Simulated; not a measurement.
Cm IV, 93 electrons, occupied as [Rn] 5f7.

Method: scalar-relativistic Kohn-Sham, PW91, spin-polarised, spherical densities, finite nucleus; open shells are filled with parallel spins first (spin-orbit coupling, left out, can overturn this in heavy ions); Fermi nuclear charge, rms radius 5.8153 fm; computed with a radial shooting solver on a logarithmic mesh with Libxc functionals.

Energy parts (hartree):
| part | energy |
|---|---|
| total | -31200.4827 |
| kinetic | 37334.0766 |
| electron-nucleus | -79472.6574 |
| Hartree | 11449.8241 |
| exchange-correlation | -511.7259 |

Orbitals (lengths in bohr, moments of r in powers of bohr):
\begin{tabular}{lrrrr}
orbital & occ. & eigenvalue (hartree) & <1/r> & <r> \\ \hline
1s down & 1 & -4730.921 & 132.6 & 0.01280 \\
1s up & 1 & -4730.920 & 132.6 & 0.01280 \\
2s up & 1 & -900.1831 & 31.29 & 0.05371 \\
2s down & 1 & -900.1822 & 31.29 & 0.05371 \\
2p up & 3 & -736.8896 & 25.51 & 0.05064 \\
2p down & 3 & -736.8887 & 25.51 & 0.05064 \\
3s up & 1 & -231.1706 & 11.49 & 0.1387 \\
3s down & 1 & -231.1399 & 11.49 & 0.1387 \\
3p up & 3 & -186.2819 & 9.880 & 0.1439 \\
3p down & 3 & -186.2497 & 9.880 & 0.1439 \\
3d up & 5 & -149.7382 & 9.118 & 0.1312 \\
3d down & 5 & -149.7129 & 9.119 & 0.1312 \\
4s up & 1 & -61.10634 & 5.030 & 0.2989 \\
4s down & 1 & -61.08654 & 5.029 & 0.2989 \\
4p up & 3 & -46.45974 & 4.377 & 0.3237 \\
4p down & 3 & -46.44321 & 4.376 & 0.3237 \\
4d up & 5 & -32.56491 & 3.952 & 0.3351 \\
4d down & 5 & -32.54656 & 3.952 & 0.3351 \\
4f up & 7 & -18.16630 & 3.613 & 0.3275 \\
4f down & 7 & -18.13696 & 3.613 & 0.3274 \\
5s up & 1 & -14.63706 & 2.298 & 0.6142 \\
5s down & 1 & -14.53954 & 2.307 & 0.6125 \\
5p up & 3 & -10.02217 & 1.970 & 0.6934 \\
5p down & 3 & -9.89534 & 1.979 & 0.6911 \\
5d up & 5 & -5.38730 & 1.647 & 0.8058 \\
5d down & 5 & -5.23516 & 1.655 & 0.8032 \\
6s up & 1 & -2.99444 & 0.9911 & 1.336 \\
6s down & 1 & -2.85214 & 0.9784 & 1.350 \\
6p up & 3 & -1.86840 & 0.7882 & 1.639 \\
6p down & 3 & -1.76298 & 0.7700 & 1.671 \\
5f up & 7 & -1.18786 & 1.111 & 1.188 \\
5f down & 0 & -1.03707 & 1.090 & 1.225 \\
\end{tabular}

The highest occupied level is 5f up at -32.323 eV. The electron density at the nucleus is 9.651e+06 e/bohr^3 (large components only).

Cost: the run behind this needed 0.36 s of wall time on one thread (processor not recorded).
